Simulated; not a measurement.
Results of a calculation; reference values are marked as such.
All-electron atom: At54+ in [Ar] 3d10 4s2 4p1. Code: a radial shooting solver on a logarithmic mesh with Libxc functionals. Model: scalar-relativistic Kohn-Sham, LDA (Slater exchange, Perdew-Wang correlation), spin-polarised, spherical densities, finite nucleus; open shells are filled with parallel spins first (spin-orbit coupling, left out, can overturn this in heavy ions); Fermi nuclear charge, rms radius 5.5391 fm.

Local quantities along the radius. ELF = 1/(1 + alpha^2) is the electron localisation function; alpha = (tau - tau_W)/tau_unif compares the Pauli kinetic energy density with that of the uniform gas (summed over spins); r v_xc is r times the local exchange-correlation potential of spin up (hartree bohr). tau is taken from the large components.

r (bohr)	ELF	alpha	r v_xc
0.0009499	1.000	0.02092	-0.09987
0.001071	1.000	0.02175	-0.1099
0.001208	0.999	0.02273	-0.1209
0.001362	0.999	0.02390	-0.1328
0.001535	0.999	0.02530	-0.1458
0.001717	0.999	0.02684	-0.1588
0.001936	0.999	0.02881	-0.1738
0.002183	0.999	0.03120	-0.1899
0.002461	0.999	0.03411	-0.2072
0.002775	0.999	0.03769	-0.2255
0.003129	0.998	0.04213	-0.2449
0.0035	0.998	0.04729	-0.2639
0.003946	0.997	0.05425	-0.2851
0.004449	0.996	0.06319	-0.3070
0.005016	0.994	0.07487	-0.3294
0.005656	0.992	0.09036	-0.3520
0.006377	0.988	0.1112	-0.3746
0.007132	0.981	0.1377	-0.3952
0.008042	0.970	0.1767	-0.4165
0.009067	0.949	0.2318	-0.4366
0.01022	0.912	0.3103	-0.4551
0.01153	0.849	0.4220	-0.4719
0.01289	0.757	0.5658	-0.4862
0.01454	0.629	0.7688	-0.5006
0.01639	0.494	1.013	-0.5153
0.01848	0.389	1.253	-0.5323
0.02083	0.335	1.409	-0.5541
0.02349	0.335	1.409	-0.5830
0.02628	0.383	1.268	-0.6175
0.02963	0.478	1.044	-0.6616
0.0334	0.592	0.8306	-0.7104
0.03766	0.687	0.6751	-0.7599
0.04246	0.743	0.5881	-0.8054
0.04788	0.755	0.5697	-0.8425
0.05355	0.722	0.6202	-0.8671
0.06038	0.631	0.7640	-0.8827
0.06808	0.494	1.012	-0.8915
0.07676	0.373	1.297	-0.9033
0.08654	0.331	1.422	-0.9304
0.0968	0.381	1.275	-0.9757
0.1091	0.512	0.9764	-1.041
0.1231	0.655	0.7263	-1.107
0.1387	0.745	0.5846	-1.155
0.1564	0.775	0.5392	-1.170
0.1764	0.744	0.5867	-1.145
0.1973	0.643	0.7455	-1.090
0.2224	0.449	1.107	-1.010
0.2508	0.275	1.626	-0.9370
0.2828	0.228	1.838	-0.8898
0.3188	0.323	1.449	-0.8617
0.3595	0.527	0.9464	-0.8241
0.4021	0.684	0.6791	-0.7605
0.4533	0.724	0.6174	-0.6579
0.5111	0.615	0.7918	-0.5298
0.5763	0.340	1.395	-0.3944
0.6498	0.089	3.207	-0.2697
0.7326	0.011	9.387	-0.1684
0.8195	0.001	31.80	-0.09907
0.9239	0.000	150.5	-0.05028

On this mesh the ELF has minima near r = 0.021, 0.087, 0.28 bohr, which separate the shells, and maxima near 0.048 (0.75), 0.16 (0.77), 0.45 (0.72).

Self-consistent cycle (total energy in hartree, residual of the potential): 1: -20460.39136, 1e+02; 2: -20522.26091, 9e+01; 3: -20568.38352, 1e+00; 4: -20568.67748, 9e-01; 5: -20568.60257, 2e-02; 6: -20568.60197, 5e-04; 7: -20568.60201, 1e-04; 8: -20568.60201, 5e-05; 9: -20568.60201, 2e-05; 10: -20568.60202, 9e-06; 11: -20568.60202, 5e-06; 12: -20568.60202, 3e-08; 13: -20568.60202, 2e-08; 14: -20568.60202, 3e-10.

Cost: the calculation behind this took 0.22 s (wall time) on one thread (processor not recorded).
